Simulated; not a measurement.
System: C4H5GeO (charge -1, singlet). It need not be the lowest isomer of its formula. Whether it binds its extra electron was not tested at this geometry. 
Geometry from a B3LYP-D3(BJ)/def2-TZVP optimisation:
```xyz
11

Ge     1.4913    -0.0816     0.0417
C     -0.4069     0.1239    -0.0318
C     -1.2164     1.2072    -0.2634
C     -2.6208     0.8282    -0.2109
C     -2.5095    -0.4991     0.0578
O     -1.1785    -0.9865     0.1784
H      2.0810    -1.0702    -1.0059
H      2.0401    -0.5847     1.4085
H      2.1629     1.2886    -0.2225
H     -0.8284     2.2021    -0.4568
H     -3.2264    -1.2960     0.2059
```
Charge -1, spin multiplicity 1.

Basis-set convergence of Hartree-Fock and CCSD(T) correlation energies (hartree) with the program. Correlated levels leave the core frozen unless marked. Spin-orbit coupling is left out. The frozen core is the preceding noble-gas configuration, with the filled d and f shells of earlier blocks. Non-relativistic. This anion needs diffuse functions, which these sets lack.

The Hartree-Fock reference is unstable (checked in the largest basis), which strains HF and MP2. 

```tsv
basis	functions	E(HF)	E(corr, CCSD(T))
cc-pVDZ	122	-2304.47674	-0.89006
cc-pVTZ	263	-2304.61712	-1.08069
cc-pVQZ	493	[?]	[?]
```

Q: What belongs in the gaps?

A: 
- cc-pVQZ, E(HF): -2304.63903
- cc-pVQZ, E(corr, CCSD(T)): -1.14173
